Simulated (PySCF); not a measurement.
Atoms are numbered as in `[CH3:1][CH:2]([CH3:3])[O:4][C@@H:5]1[CH2:6][C@:7]1([SiH3:8])[CH:9]=[O:10]`. Each H is labelled by its parent atom. Ha(C6) is cis to O4 on the ring; Hb(C6) is trans to O4 on the ring.

Calculated, not measured (PySCF 2.14.0 with density-fitted response routines): σ from GIAO-PBE0/pcSseg-1, coordinates at the GFN2-xTB level. One computed conformer, one averaged value for each set of equivalent atoms, non-relativistic, in vacuum.

List the cross peaks expected in HSQC, COSY and HMBC spectra.

## Answers



HSQC (one-bond C–H):
```tsv
δH	δC
9.47 (H(C9))	210.6 (C9)
3.72 (H(C2))	78.5 (C2)
3.39 (H(C5))	67.1 (C5)
1.58 (Ha(C6))	22.4 (C6)
1.28 (H(C1))	23.3 (C1)
1.25 (H(C3))	25.8 (C3)
1.11 (Hb(C6))	22.4 (C6)
```

COSY cross peaks (H two or three bonds apart, from the bond graph; peaks can be absent where the dihedral angle is near 90°):
```tsv
δH	δH
3.72 (H(C2))	1.28 (H(C1))
3.72 (H(C2))	1.25 (H(C3))
3.39 (H(C5))	1.58 (Ha(C6))
3.39 (H(C5))	1.11 (Hb(C6))
1.58 (Ha(C6))	1.11 (Hb(C6))
```

HMBC (two and three bonds, from the bond graph):
```tsv
δH	δC
9.47 (H(C9))	67.1 (C5), 26.1 (C7), 22.4 (C6)
3.83 (H(Si8))	210.6 (C9), 67.1 (C5), 26.1 (C7), 22.4 (C6)
3.72 (H(C2))	67.1 (C5), 25.8 (C3), 23.3 (C1)
3.39 (H(C5))	210.6 (C9), 78.5 (C2), 26.1 (C7), 22.4 (C6)
1.58 (Ha(C6))	210.6 (C9), 67.1 (C5), 26.1 (C7)
1.28 (H(C1))	78.5 (C2), 25.8 (C3)
1.25 (H(C3))	78.5 (C2), 23.3 (C1)
1.11 (Hb(C6))	210.6 (C9), 67.1 (C5), 26.1 (C7)
```

Scale: $^{1}$H, $^{13}$C vs TMS (reference shieldings calculated alike).

Short H···H contacts in this conformer between protons four or more bonds apart (candidates for NOE cross peaks, intensity ∝ r⁻⁶): H(C2)···H(C5) 2.29 Å, Ha(C6)···H(C9) 2.51 Å, H(C1)···H(C3) 2.55 Å.

Shifts are as computed. Against solution values, carbons near 30 ppm lie about +3 ppm off and those near 130 ppm about +5 ppm. Of 1309 compounds with measured shifts, 239 miss one by over three times the rms of a fit or turn the order of signals round; such compounds aren't used in these exercises.

Run time: the PBE0/pcSseg-1 NMR shielding run behind this (24 atoms in its input) took 66 s on one thread of Arm Neoverse V2, with a peak memory of 1.2 GiB. The host was shared, so the time is rough.
